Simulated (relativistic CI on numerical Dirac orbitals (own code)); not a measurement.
# Radial parameters of Fr LXVII

Method of calculation: Dirac-Coulomb-Breit CI, orbitals from a KLI potential per configuration, QED by a radiative potential, unscaled Slater integrals (own radial code, finite nucleus).

Slater integrals F^k, G^k are unscaled and averaged over j, outside the closed core [Ne]; ζ comes from projecting the Hamiltonian with its Breit term on Σ l·s of the shell.

- 3s²3p⁶3d³: F^2(3d,3d) = 746820, F^4(3d,3d) = 482970, ζ(3d) = 513820 cm⁻¹; <r>(3d) = 0.1371, <r^2>(3d) = 0.02175 (bohr units).
- 3s²3p⁵3d⁴: ζ(3p) = 3.9831e+06, F^2(3d,3d) = 746050, F^4(3d,3d) = 482460, F^2(3p,3d) = 643090, G^1(3p,3d) = 677210, G^3(3p,3d) = 453630, ζ(3d) = 510650 cm⁻¹; <r>(3p) = 0.1524, <r^2>(3p) = 0.02704, <r>(3d) = 0.1373, <r^2>(3d) = 0.02179 (bohr units).
- 3s3p⁶3d⁴: F^2(3d,3d) = 745830, F^4(3d,3d) = 482310, G^2(3s,3d) = 536960, ζ(3d) = 512570 cm⁻¹; <r>(3s) = 0.1524, <r^2>(3s) = 0.02666, <r>(3d) = 0.1373, <r^2>(3d) = 0.0218 (bohr units).

Task: Give the Racah parameters of the d shell in 3s²3p⁶3d³.

Result: B = F²/49 − 5F⁴/441 = 9765 cm⁻¹ and C = 35F⁴/441 = 38331 cm⁻¹.

Averages of the first 10 configurations, taken without configuration mixing, which lowers the lowest level and can move excited configurations by several eV; other configurations of the list can lie among them:

| Configuration | Parity | States | Average energy above the lowest level (eV) |
| --- | --- | --- | --- |
| 3s²3p⁶3d³ | even | 120 | 292.1 |
| 3s²3p⁵3d⁴ | odd | 1260 | 1007.4 |
| 3s3p⁶3d⁴ | even | 420 | 1795.7 |
| 3s²3p⁶3d²4s | even | 90 | 3174.0 |
| 3s²3p⁶3d²4p | odd | 270 | 3477.3 |
| 3s²3p⁶3d²4d | even | 450 | 3764.0 |
| 3s²3p⁵3d³4s | odd | 1440 | 3876.9 |
| 3s²3p⁶3d²4f | odd | 630 | 3945.7 |
| 3s²3p⁵3d³4p | even | 4320 | 4180.5 |
| 3s3p⁶3d³4s | even | 480 | 4669.2 |

The run behind this needed 1.1 s of wall time on one thread of Arm Neoverse V2. The host was shared with other jobs.
